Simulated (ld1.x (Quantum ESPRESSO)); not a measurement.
Am (Z = 95): one change to a PAW potential, before and after

ld1.x (Quantum ESPRESSO) 7.5 input, shortened:

```
&input
   title='Am', zed=95., rel=1, dft='BP', iswitch=3,
   config='[Rn] 5f6 6d1 7s1.5 7p0'
 /
 &inputp
   pseudotype=3, lpaw=.true., tm=.true., lloc=-1, rcloc=3.00,
   nlcc=.true., new_core_ps=.true., rcore=1.75,
   which_augfun='GAUSS', rmatch_augfun=2.10
 /
6
6S  1  0   2.00   0.00  2.20  2.35  0.0
7S  2  0   1.50   0.00  2.20  2.35  0.0
6P  2  1   6.00   0.00  2.20  2.70  0.0
7P  3  1   0.00   0.00  2.20  2.70  0.0
6D  3  2   1.00   0.00  2.80  3.60  0.0
6D  3  2   0.00   0.40  2.80  3.60  0.0
 &test
   configts(1)='6s2 6p6 6d1 7s1.5 7p0'
 /
```

Change: waves 6p (bound): rcut 1.84, rcutus 1.96 bohr; 7p (bound): rcut 1.84, rcutus 1.96 bohr.

Cutoffs: the cutoffs (Ry, on a coarse ladder) from which the occupation-weighted sum of valence levels, in a spherical-Bessel basis at the reference potential, stays within 10 and 1 mRy of its value at 400 Ry; they do not see the model core or the augmentation charge, which bear on the density cutoff. Errors are all-electron minus pseudo energies relative to the spin-unpolarised reference configuration.

**Question.** How do hardness, ghosts and transferability respond?

**Answer.** The potential gets harder (15 Ry and 21 Ry → 21 Ry and 35 Ry); the number of tests with a reliable result goes from 7 to 2 (the test run of the changed file stopped, so its transferability is not established); the range in which the p phases agree widens (upper end 1.8 → 3.0); neither file shows a bound ghost. A smaller radius makes the pseudo-wave follow the all-electron one further in, where it bends more sharply, so more plane waves are needed.

```csv
quantity,base,changed
"cutoff, loose",15 Ry,21 Ry
"cutoff, tight",21 Ry,35 Ry
loose cutoff by channel (10 mRy a level),"s 12 Ry, p 8 Ry, d 6 Ry","s 12 Ry, p 15 Ry, d 6 Ry"
bound ghosts,none,none
tests with a reliable result,7 of 7,2 of 7 (the test run stopped)
"error for 6s2 6p6 6d1 7s2 7p0, meV [ΔE -2.94 eV]",+1.0,+0.9
"error for 6s2 6p6 6d1 7s1 7p0, meV [ΔE 4.28 eV]",-3.9,-4.2
s: phases at 3.92 bohr within 0.05 rad from the reference energy up to (Ry; the scan ends near 5),n/a,n/a
p: phases at 3.92 bohr within 0.05 rad from the reference energy up to (Ry; the scan ends near 5),1.8,3.0
d: phases at 3.92 bohr within 0.05 rad from the reference energy up to (Ry; the scan ends near 5),0.8,0.8
lowest overlap eigenvalue by channel,"s 0.13, p 0.11, d 0.07","s 0.13, p 0.54, d 0.07"
```

Changed file: ld1.x printed “convergence not achieved” for 2 of the counted tests; their residual had stalled under 1e-8, short of the target of 1e-14.

Run times: of two timed runs behind this, the shorter took 7.6 s of wall time and the longer 12 s, on one thread (processor not recorded).
